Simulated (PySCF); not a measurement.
C3H7O (SMILES [CH2]C(C)O), doublet, geometry from GFN2-xTB.

Here is a job for PySCF.
```python
from pyscf import gto, scf, dft

mol = gto.Mole()
mol.atom = '''
    O    -0.05892672    1.35633054   -0.11322781
    C    -0.02863471    0.02565496    0.35439911
    H     0.82063304    1.73921461   -0.02733603
    H     0.14012484    0.02515463    1.45324908
    C    -1.32028118   -0.61414156    0.06029069
    C     1.14796001   -0.75883329   -0.27258888
    H     1.05098018   -0.75215105   -1.35533659
    H    -2.03739428   -0.10086714   -0.54501858
    H     2.09748678   -0.30189391    0.00291482
    H    -1.53264840   -1.58991250    0.44633478
    H     1.13796680   -1.78626957    0.07840942
'''
mol.basis = 'sto-3g'
mol.spin = 1
mol.verbose = 4
mol.build()

mf = dft.UKS(mol)
mf.xc = 'lda,vwn'
mf.kernel()
```

Problem. What is the computed nuclear repulsion energy (SVWN5/STO-3G (PySCF))?

Solution. 127.0763 Eh

Problem. What total energy does SVWN5/STO-3G give?

Solution. -189.488055 Ha

Problem. Estimate the <S^2> that SVWN5/STO-3G returns for this input.

Solution. 0.753

Problem. Estimate the dipole moment that SVWN5/STO-3G returns for this input.

Solution. 1.50 D

Problem. Estimate the HOMO energy that SVWN5/STO-3G returns for this input.

Solution. -1.54 eV

These values belong to the state on which the SCF converged, which isn't shown to be the lowest.
